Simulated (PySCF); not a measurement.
PySCF input file for B(F)(Cl)(NMe2) (C2H6BClFN), SMILES FB(N(C)C)Cl, ωB97X/def2-TZVP. Geometry: B3LYP-D3(BJ)/def2-SVP. One conformer was computed; it need not be the lowest.

```python
import numpy as np
from pyscf import gto, scf, dft, lo
from pyscf.data import radii
from pyscf.prop.polarizability import rks as pol

mol = gto.M(
    atom='''
    B    -0.46296091   -0.32009363    0.00000000
    F    -1.79728161   -0.38427954   -0.00000000
    Cl    0.41600013   -1.87114163    0.00000000
    N     0.18739250    0.91596951   -0.00000000
    C    -0.56676275    2.15994069   -0.00000000
    C     1.62707536    1.09431299   -0.00000000
    H    -0.32492976    2.76616218    0.89161346
    H    -0.32492976    2.76616218   -0.89161346
    H    -1.64378832    1.95439452   -0.00000000
    H     1.95220805    1.66084883   -0.89132098
    H     1.95220805    1.66084883    0.89132098
    H     2.13394540    0.12266661    0.00000000
    ''',
    basis='def2-TZVP',
    charge=0,
    spin=0,
    symmetry=True,
    max_memory=1600,
    verbose=4,
)
mf = dft.RKS(mol, xc='wb97x').density_fit(auxbasis='def2-universal-jkfit')
mf.grids.level = 3
mf.conv_tol = 1e-10
mf.max_cycle = 100
mf.kernel()
mf.analyze()

# [left out here: the lines that compute and print the populations, bond orders and multipoles]
```

It prints:

```
PySCF version 2.14.0

[INPUT] verbose = 4
[INPUT] num. atoms = 12
[INPUT] num. electrons = 56
[INPUT] charge = 0
[INPUT] spin (= nelec alpha-beta = 2S) = 0
[INPUT] symmetry True subgroup None
[INPUT] Mole.unit = angstrom
[INPUT] Symbol           X                Y                Z      unit          X                Y                Z       unit  Magmom
[INPUT]  1 B     -0.462960910000  -0.320093630000   0.000000000000 AA   -0.874869326279  -0.604889294918   0.000000000000 Bohr   0.0
[INPUT]  2 F     -1.797281610000  -0.384279540000   0.000000000000 AA   -3.396370011617  -0.726183085874   0.000000000000 Bohr   0.0
[INPUT]  3 Cl     0.416000130000  -1.871141630000   0.000000000000 AA    0.786126313483  -3.535945220972   0.000000000000 Bohr   0.0
[INPUT]  4 N      0.187392500000   0.915969510000   0.000000000000 AA    0.354120502798   1.730931512352   0.000000000000 Bohr   0.0
[INPUT]  5 C     -0.566762750000   2.159940690000   0.000000000000 AA   -1.071026375105   4.081696349404   0.000000000000 Bohr   0.0
[INPUT]  6 C      1.627075360000   1.094312990000   0.000000000000 AA    3.074726814428   2.067951845654   0.000000000000 Bohr   0.0
[INPUT]  7 H     -0.324929760000   2.766162180000   0.891613460000 AA   -0.614028256121   5.227288936330   1.684905248376 Bohr   0.0
[INPUT]  8 H     -0.324929760000   2.766162180000  -0.891613460000 AA   -0.614028256121   5.227288936330  -1.684905248376 Bohr   0.0
[INPUT]  9 H     -1.643788320000   1.954394520000   0.000000000000 AA   -3.106309731559   3.693270382151   0.000000000000 Bohr   0.0
[INPUT] 10 H      1.952208050000   1.660848830000  -0.891320980000 AA    3.689138552671   3.138549423004  -1.684352541279 Bohr   0.0
[INPUT] 11 H      1.952208050000   1.660848830000   0.891320980000 AA    3.689138552671   3.138549423004   1.684352541279 Bohr   0.0
[INPUT] 12 H      2.133945400000   0.122666610000   0.000000000000 AA    4.032572370775   0.231806297529   0.000000000000 Bohr   0.0

nuclear repulsion = 286.760041492827
point group symmetry = Cs
symmetry origin: [-3.37451083e-10  2.69960856e-09  0.00000000e+00]
symmetry axis x: [1.00000000e+00 2.85913226e-09 5.27159574e-20]
symmetry axis y: [ 2.85913226e-09 -1.00000000e+00  1.34291200e-18]
symmetry axis z: [5.08606379e-20 1.34291200e-18 1.00000000e+00]
num. orbitals of irrep A' = 152
num. orbitals of irrep A" = 76
number of shells = 92
number of NR pGTOs = 341
number of NR cGTOs = 228
basis = def2-TZVP
ecp = {}


[settings echo left out]
init E= -720.358814337004
HOMO (A") = -0.271258690272147  LUMO (A") = 0.0494214361966367  gap/eV = 8.72615
cycle= 1 E= -719.60047048451  delta_E= 0.758  |g|= 0.562  |ddm|= 2.48
HOMO (A") = -0.367221826373122  LUMO (A') = 0.0914267823712994  gap/eV = 12.48046
cycle= 2 E= -719.618643973499  delta_E= -0.0182  |g|= 0.581  |ddm|= 0.609
HOMO (A") = -0.362062604013577  LUMO (A') = 0.0983565983147543  gap/eV = 12.52864
cycle= 3 E= -719.665160482693  delta_E= -0.0465  |g|= 0.0537  |ddm|= 0.239
HOMO (A") = -0.362611839751287  LUMO (A') = 0.100965343966508  gap/eV = 12.61458
cycle= 4 E= -719.665708736204  delta_E= -0.000548  |g|= 0.0283  |ddm|= 0.056
HOMO (A") = -0.360943426499782  LUMO (A') = 0.100900910216519  gap/eV = 12.56742
cycle= 5 E= -719.665869363384  delta_E= -0.000161  |g|= 0.00588  |ddm|= 0.0231
HOMO (A") = -0.361868655253735  LUMO (A') = 0.100800196405867  gap/eV = 12.58986
cycle= 6 E= -719.66587698001  delta_E= -7.62e-06  |g|= 0.00239  |ddm|= 0.00643
HOMO (A") = -0.361404484945245  LUMO (A') = 0.100885356193017  gap/eV = 12.57955
cycle= 7 E= -719.665878349761  delta_E= -1.37e-06  |g|= 0.000641  |ddm|= 0.00188
HOMO (A") = -0.361492991335682  LUMO (A') = 0.100868993220766  gap/eV = 12.58151
cycle= 8 E= -719.665878495731  delta_E= -1.46e-07  |g|= 0.000139  |ddm|= 0.000919
HOMO (A") = -0.361489693273873  LUMO (A') = 0.100867874677078  gap/eV = 12.58139
cycle= 9 E= -719.665878505976  delta_E= -1.02e-08  |g|= 5.52e-05  |ddm|= 0.000268
HOMO (A") = -0.361493515799967  LUMO (A') = 0.100867616876334  gap/eV = 12.58149
cycle= 10 E= -719.665878507293  delta_E= -1.32e-09  |g|= 1.42e-05  |ddm|= 8.45e-05
HOMO (A") = -0.361494796449135  LUMO (A') = 0.100867037127321  gap/eV = 12.58151
cycle= 11 E= -719.6658785074  delta_E= -1.07e-10  |g|= 4.61e-06  |ddm|= 2.85e-05
HOMO (A") = -0.361494453483209  LUMO (A') = 0.100867209430625  gap/eV = 12.58150
cycle= 12 E= -719.665878507407  delta_E= -7.28e-12  |g|= 1.54e-06  |ddm|= 6.36e-06
HOMO (A") = -0.361494667602594  LUMO (A') = 0.100867168415572  gap/eV = 12.58151
Extra cycle  E= -719.665878507408  delta_E= -1.36e-12  |g|= 1.21e-06  |ddm|= 2.53e-06
converged SCF energy = -719.665878507408
**** SCF Summaries ****
Total Energy =                        -719.665878507408479
Nuclear Repulsion Energy =             286.760041492826815
One-electron Energy =                -1559.256828111666664
Two-electron Energy =                  552.830908111431313
Two-electron Coulomb Energy =          615.685401998069324
DFT Exchange-Correlation Energy =      -62.854493886638039
[...]
pop of  1 F 4f+3          0.00018
pop of  2 Cl 1s           1.99999
pop of  2 Cl 2s           1.99973
pop of  2 Cl 3s           1.80802
pop of  2 Cl 4s           0.00307
pop of  2 Cl 5s           0.00018
pop of  2 Cl 2px          1.99993
pop of  2 Cl 2py          1.99991
pop of  2 Cl 2pz          1.99993
pop of  2 Cl 3px          1.82931
pop of  2 Cl 3py          1.58514
pop of  2 Cl 3pz          1.89216
pop of  2 Cl 4px          0.00300
pop of  2 Cl 4py          0.00296
pop of  2 Cl 4pz          0.00119
pop of  2 Cl 5px          0.00011
pop of  2 Cl 5py          0.00016
pop of  2 Cl 5pz          0.00011
pop of  2 Cl 6px          0.00015
pop of  2 Cl 6py          0.00008
pop of  2 Cl 6pz          0.00005
pop of  2 Cl 3dxy         0.00683
pop of  2 Cl 3dyz         0.00234
pop of  2 Cl 3dz^2        0.00276
pop of  2 Cl 3dxz         0.00053
pop of  2 Cl 3dx2-y2      0.00380
pop of  2 Cl 4dxy         0.00011
pop of  2 Cl 4dyz         0.00013
pop of  2 Cl 4dz^2        0.00003
pop of  2 Cl 4dxz         0.00008
pop of  2 Cl 4dx2-y2      0.00033
pop of  2 Cl 4f-3         0.00019
pop of  2 Cl 4f-2         0.00013
pop of  2 Cl 4f-1         0.00019
pop of  2 Cl 4f+0         0.00009
pop of  2 Cl 4f+1         0.00006
pop of  2 Cl 4f+2         0.00007
pop of  2 Cl 4f+3         0.00050
pop of  3 N 1s            1.99993
pop of  3 N 2s            1.18576
pop of  3 N 3s            0.00194
pop of  3 N 4s            0.00053
pop of  3 N 5s            0.00002
pop of  3 N 2px           1.15936
pop of  3 N 2py           1.23073
pop of  3 N 2pz           1.59738
pop of  3 N 3px           0.00191
pop of  3 N 3py           0.00139
pop of  3 N 3pz           0.00800
pop of  3 N 4px           0.00037
pop of  3 N 4py           0.00033
pop of  3 N 4pz           0.00021
pop of  3 N 3dxy          0.00090
pop of  3 N 3dyz          0.00050
pop of  3 N 3dz^2         0.00223
pop of  3 N 3dxz          0.00021
pop of  3 N 3dx2-y2       0.00087
pop of  3 N 4dxy          0.00020
pop of  3 N 4dyz          0.00009
pop of  3 N 4dz^2         0.00026
pop of  3 N 4dxz          0.00011
pop of  3 N 4dx2-y2       0.00022
pop of  3 N 4f-3          0.00005
pop of  3 N 4f-2          0.00002
pop of  3 N 4f-1          0.00040
pop of  3 N 4f+0          0.00039
pop of  3 N 4f+1          0.00034
pop of  3 N 4f+2          0.00002
pop of  3 N 4f+3          0.00069
pop of  4 C 1s            1.99991
pop of  4 C 2s            1.01801
pop of  4 C 3s            0.00208
pop of  4 C 4s            0.00080
pop of  4 C 5s            0.00005
pop of  4 C 2px           1.08917
pop of  4 C 2py           0.95242
pop of  4 C 2pz           1.13588
pop of  4 C 3px           0.00282
pop of  4 C 3py           0.00415
pop of  4 C 3pz           0.00246
pop of  4 C 4px           0.00029
pop of  4 C 4py           0.00042
pop of  4 C 4pz           0.00025
pop of  4 C 3dxy          0.00150
pop of  4 C 3dyz          0.00268
pop of  4 C 3dz^2         0.00152
pop of  4 C 3dxz          0.00095
pop of  4 C 3dx2-y2       0.00108
pop of  4 C 4dxy          0.00014
pop of  4 C 4dyz          0.00012
pop of  4 C 4dz^2         0.00011
pop of  4 C 4dxz          0.00005
pop of  4 C 4dx2-y2       0.00041
pop of  4 C 4f-3          0.00010
pop of  4 C 4f-2          0.00001
pop of  4 C 4f-1          0.00098
pop of  4 C 4f+0          0.00001
pop of  4 C 4f+1          0.00024
pop of  4 C 4f+2          0.00007
pop of  4 C 4f+3          0.00052
pop of  5 C 1s            1.99991
pop of  5 C 2s            1.01730
pop of  5 C 3s            0.00211
pop of  5 C 4s            0.00083
pop of  5 C 5s            0.00005
pop of  5 C 2px           0.89021
pop of  5 C 2py           1.15200
pop of  5 C 2pz           1.13474
pop of  5 C 3px           0.00459
pop of  5 C 3py           0.00238
pop of  5 C 3pz           0.00263
pop of  5 C 4px           0.00046
pop of  5 C 4py           0.00024
pop of  5 C 4pz           0.00021
pop of  5 C 3dxy          0.00071
pop of  5 C 3dyz          0.00147
pop of  5 C 3dz^2         0.00150
pop of  5 C 3dxz          0.00219
pop of  5 C 3dx2-y2       0.00185
pop of  5 C 4dxy          0.00042
pop of  5 C 4dyz          0.00010
pop of  5 C 4dz^2         0.00011
pop of  5 C 4dxz          0.00005
pop of  5 C 4dx2-y2       0.00011
pop of  5 C 4f-3          0.00002
pop of  5 C 4f-2          0.00008
pop of  5 C 4f-1          0.00095
pop of  5 C 4f+0          0.00001
pop of  5 C 4f+1          0.00027
pop of  5 C 4f+2          0.00001
pop of  5 C 4f+3          0.00061
pop of  6 H 1s            0.88576
pop of  6 H 2s            0.00380
pop of  6 H 3s            0.00228
pop of  6 H 2px           0.00012
pop of  6 H 2py           0.00031
pop of  6 H 2pz           0.00062
pop of  7 H 1s            0.88576
pop of  7 H 2s            0.00380
pop of  7 H 3s            0.00228
pop of  7 H 2px           0.00012
pop of  7 H 2py           0.00031
pop of  7 H 2pz           0.00062
pop of  8 H 1s            0.86007
pop of  8 H 2s            0.00481
pop of  8 H 3s            0.00251
pop of  8 H 2px           0.00090
pop of  8 H 2py           0.00009
pop of  8 H 2pz           0.00005
pop of  9 H 1s            0.88644
pop of  9 H 2s            0.00380
pop of  9 H 3s            0.00228
pop of  9 H 2px           0.00017
pop of  9 H 2py           0.00026
pop of  9 H 2pz           0.00062
pop of  10 H 1s           0.88644
pop of  10 H 2s           0.00380
pop of  10 H 3s           0.00228
pop of  10 H 2px          0.00017
pop of  10 H 2py          0.00026
pop of  10 H 2pz          0.00062
pop of  11 H 1s           0.86127
pop of  11 H 2s           0.00446
pop of  11 H 3s           0.00244
pop of  11 H 2px          0.00032
pop of  11 H 2py          0.00069
pop of  11 H 2pz          0.00005
 [note: PySCF takes these on meta-Lowdin orbitals]
 ** Mulliken atomic charges  **
charge of    0B =      0.39890
charge of    1F =     -0.31229
charge of    2Cl =     -0.14336
charge of    3N =     -0.19536
charge of    4C =     -0.21918
charge of    5C =     -0.21812
charge of    6H =      0.10711
charge of    7H =      0.10711
charge of    8H =      0.13157
charge of    9H =      0.10642
charge of   10H =      0.10642
charge of   11H =      0.13077
Dipole moment(X, Y, Z, Debye):  1.16065,  2.67809,  0.00000
Mulliken charges [ 0.3396 -0.2452 -0.1895 -0.1292 -0.2786 -0.2694  0.1228  0.1228  0.147
  0.1219  0.1219  0.136 ] spin [0. 0. 0. 0. 0. 0. 0. 0. 0. 0. 0. 0.]
lowdin charges [-1.1964  0.3099  0.5153  0.1881 -0.2646 -0.2753  0.1165  0.1165  0.1329
  0.1163  0.1163  0.1245] spin [0. 0. 0. 0. 0. 0. 0. 0. 0. 0. 0. 0.]
meta_lowdin charges [ 0.3989 -0.3123 -0.1434 -0.1954 -0.2192 -0.2181  0.1071  0.1071  0.1316
  0.1064  0.1064  0.1308] spin [0. 0. 0. 0. 0. 0. 0. 0. 0. 0. 0. 0.]
IAO charges [ 0.4739 -0.3364 -0.1399 -0.2784 -0.2893 -0.2875  0.1349  0.1349  0.1606
  0.1341  0.1341  0.1591] spin [0. 0. 0. 0. 0. 0. 0. 0. 0. 0. 0. 0.]
bond order B1-F2: Mayer 1.167, Wiberg (Lowdin) 2.032
bond order B1-Cl3: Mayer 1.190, Wiberg (Lowdin) 2.022
bond order B1-N4: Mayer 1.393, Wiberg (Lowdin) 1.638
bond order Cl3-N4: Mayer 0.007, Wiberg (Lowdin) 0.101
bond order B1-C5: Mayer 0.019, Wiberg (Lowdin) 0.242
bond order N4-C5: Mayer 0.897, Wiberg (Lowdin) 1.224
bond order B1-C6: Mayer 0.023, Wiberg (Lowdin) 0.234
bond order N4-C6: Mayer 0.910, Wiberg (Lowdin) 1.236
bond order C5-C6: Mayer -0.003, Wiberg (Lowdin) 0.166
bond order C5-H7: Mayer 0.972, Wiberg (Lowdin) 0.917
bond order C5-H8: Mayer 0.972, Wiberg (Lowdin) 0.917
bond order C5-H9: Mayer 0.980, Wiberg (Lowdin) 0.900
bond order C6-H10: Mayer 0.972, Wiberg (Lowdin) 0.916
bond order C6-H11: Mayer 0.972, Wiberg (Lowdin) 0.916
bond order C6-H12: Mayer 0.976, Wiberg (Lowdin) 0.902
dipole / D [ 1.1606  2.6781 -0.    ] traceless quadrupole (Buckingham) / D A [[-1.2734 -0.5903  0.    ]
 [-0.5903  1.0195 -0.    ]
 [ 0.     -0.      0.2539]]
ESP charges [ 0.22   -0.2039 -0.1551  0.188  -0.4252 -0.5453  0.1343  0.1343  0.1577
  0.1656  0.1656  0.1638]
Isotropic polarizability 57.8957237655
Polarizability anisotropy 22.0886165155
```

Self-consistency was reached.

Cost: roughly 60 core-seconds.
